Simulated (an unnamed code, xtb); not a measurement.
# Relative energy of two isomers of C5H4N2O

We compare X, `Cc1ncc(C#N)o1`, a singlet, with Y, `Cc1nc(C#N)co1`, a singlet. Both are isolated molecules in the gas phase, relaxed with r2SCAN-D4/def2-SVP.

Runs give these differences E(Y) − E(X): GFN2-xTB +0.31 kcal/mol; HF/STO-3G −1.57 kcal/mol (at GFN2-xTB geometries); r2SCAN-D4/def2-SVP//GFN2-xTB 0.00 kcal/mol.

Problem. Estimate E(Y) − E(X) at the level CCSD(T)/def2-SVP + ΔMP2/def2-TZVPP.

Solution. Too close to call at this level: CCSD(T)/def2-SVP + ΔMP2/def2-TZVPP gives E(Y) − E(X) = −0.95 kcal/mol.

How the difference moves with the method:

```csv
level,geometry,E(Y) − E(X) (kcal/mol),departure from the last row (kcal/mol),"job, with rough time for the two"
GFN2-xTB,GFN2-xTB,+0.31,+1.25,optimisation
HF/STO-3G,GFN2-xTB,−1.57,−0.63,"single point, 0.28 s"
r2SCAN-D4/def2-SVP//GFN2-xTB,GFN2-xTB,0.00,+0.95,"single point, 2.5 s"
r2SCAN-D4/def2-SVP,r2SCAN-D4/def2-SVP,+0.12,+1.07,"optimisation, 24 s"
HF/def2-SVP,r2SCAN-D4/def2-SVP,−1.34,−0.39,part of the CCSD(T) run
MP2/def2-SVP,r2SCAN-D4/def2-SVP,−1.39,−0.45,part of the CCSD(T) run
CCSD(T)/def2-SVP,r2SCAN-D4/def2-SVP,−1.09,−0.14,single point
CCSD(T)/def2-SVP + ΔMP2/def2-TZVPP,r2SCAN-D4/def2-SVP,−0.95,,"single point, 44 s"
```

As drawn, both hold the same kinds of bond in the same numbers.

The largest departure from CCSD(T)/def2-SVP + ΔMP2/def2-TZVPP is that of GFN2-xTB, 1.25 kcal/mol. The last row adds to CCSD(T) the change of the MP2 difference between the two basis sets, here +0.14 kcal/mol.

With thermal terms from frequencies at re-optimised GFN2-xTB minima (ideal gas, soft modes damped towards free rotors, one conformer each, 298.15 K, 1 atm): on the last row, ΔE + ΔZPE = −0.97, ΔH = −0.99, ΔG = −0.93 kcal/mol.

The correlated steps freeze 8 core orbitals. Run with the unnamed code, xtb 6.7.1; the last row on 4 threads of Arm Neoverse V2 on a shared host.
